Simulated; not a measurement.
Reading a saddle point

A first-order saddle point of CH₅Cl₃Si, closed shell, PBE0-D4/def2-TZVP, with one imaginary mode of 531i cm⁻¹:

```
10
angstrom
Si -0.3131 0.3093 -0.8968
Cl 2.0035 1.0970 -0.6152
Cl 0.3107 -1.0147 -2.3035
Cl -2.3206 -0.2842 -0.7037
H -0.5479 1.7351 -1.1163
H 0.9113 0.2311 0.4157
C 0.0418 -0.3877 1.0685
H -0.7414 0.1738 1.5711
H 0.9065 -0.4509 1.7470
H -0.2508 -1.4089 0.8332
```

Program: an electronic-structure code. Basis: def2-TZVPP and def2-QZVPP. Cores are frozen in the correlated methods. Extrapolation: Hartree–Fock as exp(−7.88 √X), correlation as X^−2.97.

Task: Which contacts change along the imaginary mode, and what lies on either side? (A judgement: the text doesn't fix the answer.)

Result: By the calculation: The step is SiHCl₃ ([Cl][SiH]([Cl])[Cl]) + CH₄ → CH₄Cl₂Si ([CH3][SiH]([Cl])[Cl]) + HCl, with the molecules in contact on both sides. Shortening one way: Si1–C7, Cl2–H6; lengthening the same way: Si1–Cl2, H6–C7.
```csv
pair,one side (Å),saddle (Å),other side (Å)
Si1–C7,4.16,2.12,1.85
Cl2–H6,3.42,1.73,1.28
Si1–Cl2,2.03,2.46,3.86
H6–C7,1.09,1.25,4.59
```

Task: Which side is lower, and how far does the saddle lie above each? (To be estimated.)

Result: Computed: The side with Si1–Cl2, H6–C7 short is lower by 86.5 kJ/mol; the saddle lies 283.7 kJ/mol above it and 197.3 kJ/mol above the other (CCSD(T) at an estimated basis limit (MP2 extrapolated from triple and quadruple zeta, plus CCSD(T) − MP2 in triple zeta); electronic energies).

T1 diagnostic: at most 0.010.

Labels in which every atom is bracketed show which atoms are joined, not bond orders.

For scale, one of the runs: CCSD(T)/def2-TZVPP, 269 basis functions, launched by `dft run in.yaml --threads 8 --pin off --events-out ev --progress --plain --max-ram 19148MiB`. The run took 100 s on 8 CPU threads of an Arm Neoverse V2 (shared host), with 6.3 GiB of host memory at its peak.
